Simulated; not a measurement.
All-electron atom: the francium ion Fr27+ in [Kr] 4d10 4f14 (the NIST ground configuration).

Method: Dirac Kohn-Sham, relativistic LDA (MacDonald-Vosko exchange, VWN5 correlation), spin-unpolarised, spherical densities, finite nucleus; Fermi nuclear charge, rms radius 5.6951 fm; computed with a radial shooting solver on a logarithmic mesh with Libxc functionals.

Energy parts (eV):
part                       energy
total                  -651259.57
kinetic                 772766.29
electron-nucleus      -1615791.84
Hartree                 200937.86
exchange-correlation     -9171.88

Orbitals (lengths in bohr, moments of r in powers of bohr):
orbital	occ.	eigenvalue (eV)	<r>
1s1/2	2	-101096.1	0.01488
2s1/2	2	-19101.89	0.06174
2p1/2	2	-18438.65	0.05031
2p3/2	4	-15570.00	0.05981
3s1/2	2	-5252.394	0.1603
3p1/2	2	-4947.323	0.1509
3p3/2	4	-4293.591	0.1680
3d3/2	4	-3795.023	0.1452
3d5/2	6	-3657.525	0.1503
4s1/2	2	-1794.608	0.3483
4p1/2	2	-1658.174	0.3470
4p3/2	4	-1488.736	0.3805
4d3/2	4	-1266.238	0.3774
4d5/2	6	-1233.887	0.3874
4f5/2	6	-941.0616	0.3754
4f7/2	8	-932.7239	0.3801

The highest occupied level is 4f7/2 at -932.72 eV. Summed over all electrons, <r^2> = 5.754 bohr^2, which gives a Langevin (diamagnetic) susceptibility term of -4.56 x 10^-6 cm^3/mol. The electron density at the nucleus is 4.01e+06 e/bohr^3. The density falls to 0.001 e/bohr^3 at r = 1.24 bohr. For comparison, the ionisation energy in NIST's Atomic Spectra Database is 910 eV (theoretical). In exact Kohn-Sham theory the highest level is minus the ionisation energy, but local and semilocal functionals leave it too shallow, through self-interaction and a potential that decays too fast; potentials with the right tail come closer.

Cost: the run behind this took 0.12 s of wall time on one thread (processor not recorded).
